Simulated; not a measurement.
A set of 12 reactions (ligand exchange), with CCSD(T)/CBS values in kJ/mol:

| reaction | ΔE |
| --- | --- |
| `C=C[CH2][AlH][F]` + H₂S → `[F][AlH][SH]` + `C=CC` | -112.3 |
| `C[N]([ZnH])C=O` + `[SiH3]N[SiH3]` → `[SiH3][N]([SiH3])[ZnH]` + `CNC=O` | -20.9 |
| `O[Si@H](F)[Si@@H](O)F` + `C[SiH](O)O` → `C[Si@H](O)O[Si@@H](O)F` + `O[SiH2]F` | -174.9 |
| `F[SiH2]C[SiH3]` + HI → `[SiH3]C[SiH2]I` + H–F | 40.7 |
| `C=N[SiH](C)O` + `[SiH3]S` → `C[SiH](O)S[SiH3]` + `C=N` | -27.0 |
| `CC(C)(C)O[Si](Cl)(Cl)Cl` + `OB(O)O` → `OB(O)O[Si](Cl)(Cl)Cl` + `CC(C)(C)O` | 6.3 |
| `Cl[SiH2][S][SbH2]` + `[NH2][GeH2][Cl]` → `Cl[SiH2][NH][GeH2][Cl]` + `[SH][SbH2]` | 2.6 |
| `O[Si@H](F)[Si@@H](O)F` + H₂Te → `O[SiH](F)[TeH]` + `O[SiH2]F` | -87.8 |
| `N[Si](N)(N)Br` + NH₃ → `N[Si](N)(N)N` + HBr | 53.3 |
| `[BH2][GeH]([F])[GaH2]` + `NCS` → `BNCS` + `[F][GeH2][GaH2]` | -157.1 |
| `C=N[SiH](C)O` + `[OH][GeH2][OH]` → `C[SiH](O)[O][GeH2][OH]` + `C=N` | -86.8 |
| `CC(Cl)OBF` + `C[SeH]` → `C[Se]BF` + `CC(O)Cl` | 64.9 |

Gas-phase electronic energies from the program, PBE0-D4/def2-TZVP geometries. CBS: MP2 limit from def2 TZ/QZ plus the TZ coupled-cluster correction, frozen cores. This one scheme is used for every species. Functionals use def2-TZVPP. B3LYP here is the variant with VWN-RPA as its local correlation; programs differ in this. Elements past krypton have def2 core potentials. For Br, Ga, Ge, I, Sb, Se, Te outer-core shells are correlated without core-valence functions, which leaves a few kJ/mol of doubt a bond. Scalar relativity is left out up to krypton. Each species was taken in one conformer, which may not be the lowest.

(1) Give the mean, mean absolute and largest difference (level minus CCSD(T)/CBS, kJ/mol) for: r2SCAN-D4, B3LYP-D4, ωB97X-V, ωB97M-V, B2PLYP, PBE, PBE0, B3LYP, HF/def2-TZVPP, MP2/def2-TZVPP, CCSD/def2-TZVPP, CCSD(T)/def2-TZVPP, HF/CBS(def2), CCSD/CBS(def2). (Estimate.)

The largest T1 diagnostic in the set is 0.017, for `C[N]([ZnH])C=O` (customary mark 0.02).

CCSD(T)/CBS is a level of theory with its own doubt, and the functionals carry their triple-zeta basis error, so these figures describe this set and don't rank the functionals.

Results:

(1) The calculation gave: 
```
             level  mean  mean absolute  largest
         r2SCAN-D4   2.4            4.4     12.2
          B3LYP-D4   2.4            4.3     10.9
           ωB97X-V   2.5            3.9     10.7
           ωB97M-V   1.3            3.3      9.9
            B2PLYP   1.2            5.0     14.3
               PBE   5.6            9.1     35.3
              PBE0   3.1            5.9     21.1
             B3LYP   3.0            8.1     19.9
     HF/def2-TZVPP  -1.9           12.3    -26.1
    MP2/def2-TZVPP  -1.4            3.2     -9.3
   CCSD/def2-TZVPP   0.1            5.1     12.5
CCSD(T)/def2-TZVPP   0.2            3.5      8.7
      HF/CBS(def2)  -2.1           13.3     28.1
    CCSD/CBS(def2)  -0.1            2.1     -4.4
```

Wall-clock times of runs on species here (2 to 18 atoms): PBE0-D4/def2-TZVPP single point (44 runs), 0.15 to 10 s each on 2 to 4 threads, plus one NVIDIA H100 GPU for 5 of the runs; r2SCAN-D4/def2-TZVPP single point (44 runs), 0.45 to 10 s each on 2 to 4 threads, plus one NVIDIA H100 GPU for 5 of the runs; wB97X-V/def2-TZVPP single point (44 runs), 0.4 to 15 s each on 2 to 4 threads, plus one NVIDIA H100 GPU for 5 of the runs; wB97M-V/def2-TZVPP single point (44 runs), 0.55 to 21 s each on 2 to 4 threads, plus one NVIDIA H100 GPU for 5 of the runs; CCSD(T)/def2-TZVPP single point (42 runs), 0.25 s to 17 min each on 2 to 4 threads, plus one NVIDIA H100 GPU for 8 of the runs; PBE0-D4/def2-TZVP vibrational analysis (35 runs), 1.2 s to 3.8 min each on 2 to 4 threads. They ran on various AMD EPYC, Arm Neoverse and Intel Xeon processors (where recorded). Some hosts and some GPUs were shared, so the times are rough. The program was a development build.
